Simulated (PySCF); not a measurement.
This PySCF input asks for the NMR shieldings of `InChI=1S/C4H10GeO/c1-2-3-4-6-5/h2H,1,3-4H2,5H3`; the geometry comes from GFN2-xTB.

```python
import basis_set_exchange as bse
import numpy as np
from pyscf import gto, dft
from pyscf.prop import nmr

atoms = """
C    -2.851438    1.114603   -0.569120
C    -2.111332    0.043164   -0.356250
C    -0.723133   -0.146768   -0.875662
C     0.275257   -0.328999    0.269425
O     1.545914   -0.616996   -0.275882
Ge    3.087272   -0.415539    0.513618
H    -3.849102    1.206380   -0.174960
H    -2.492426    1.944147   -1.155682
H    -2.495587   -0.775251    0.239244
H    -0.678730   -1.041970   -1.501881
H    -0.418172    0.707482   -1.481756
H     0.303995    0.582631    0.879767
H    -0.047444   -1.156008    0.914461
H     3.240870    1.011903    0.965799
H     3.204157   -1.326602    1.706131
H     4.002301   -0.793232   -0.595328
"""
names = dict.fromkeys(["C", "O", "Ge", "H"], "pcSseg-1")
basis = {el: gto.basis.parse(bse.get_basis(n, elements=[el], fmt="nwchem")) for el, n in names.items()}
mol = gto.M(atom=atoms, basis=basis, charge=0, verbose=0)
mf = dft.RKS(mol, xc="PBE0")
mf.grids.level = 2
mf.grids.alignment = dft.numint.BLKSIZE   # the property module wants whole blocks of grid points
mf.conv_tol = 1e-9
mf.kernel()

calc = nmr.RKS(mf)   # GIAO
C = mf.mo_coeff
Co = C[:, mf.mo_occ > 0]
resp = mf.gen_response(singlet=True, hermi=2)
def vind(x):   # induced exchange potential for any number of trial vectors
    d = np.einsum("pi,xij,qj->xpq", C, 2 * x.reshape(-1, C.shape[1], Co.shape[1]), Co, optimize=True)
    return np.einsum("xpq,pi,qj->xij", resp(d - d.transpose(0, 2, 1)), C, Co, optimize=True).ravel()
mo1, _ = nmr.rhf.solve_mo1(calc, with_cphf=vind)
sigma = calc.kernel(mo1)
for i, s in enumerate(sigma):   # ppm
    w = np.linalg.eigvalsh((s + s.T) / 2)
    print("%2d %-2s iso %8.1f  s11 %8.1f  s22 %8.1f  s33 %8.1f" % (i, mol.atom_pure_symbol(i), w.mean(), *w))
```

Task: What are the results?

Result: 
```
 0 C  iso     63.4  s11    -50.2  s22     83.3  s33    157.2
 1 C  iso     43.8  s11    -78.4  s22     49.4  s33    160.3
 2 C  iso    142.0  s11    118.8  s22    140.9  s33    166.3
 3 C  iso    114.3  s11     81.6  s22     97.3  s33    164.0
 4 O  iso    329.9  s11    293.7  s22    334.7  s33    361.4
 5 Ge iso   1406.0  s11   1277.7  s22   1295.8  s33   1644.5
 6 H  iso     26.4  s11     23.4  s22     25.4  s33     30.4
 7 H  iso     26.2  s11     22.8  s22     25.7  s33     30.2
 8 H  iso     25.7  s11     23.4  s22     24.9  s33     28.9
 9 H  iso     29.0  s11     25.6  s22     29.0  s33     32.6
10 H  iso     29.3  s11     26.0  s22     29.7  s33     32.3
11 H  iso     28.3  s11     23.4  s22     28.7  s33     32.6
12 H  iso     27.8  s11     22.7  s22     27.9  s33     32.7
13 H  iso     26.9  s11     20.3  s22     22.8  s33     37.5
14 H  iso     26.8  s11     20.2  s22     22.4  s33     37.8
15 H  iso     27.0  s11     19.9  s22     22.9  s33     38.3
```

These numbers come from an equivalent density-fitted implementation of the same equations, which agrees with the script to about 0.01 ppm for H and up to a few tenths of a ppm for heavy atoms, so last digits may differ.

Relativistic effects, spin–orbit coupling among them, are left out; they matter for Ge and for the light atoms bonded to it.

Size and cost of the density-fitted run: 176 basis functions, 36 s wall time on 1 thread of an Arm Neoverse N1, shared host; peak memory 0.75 GiB.
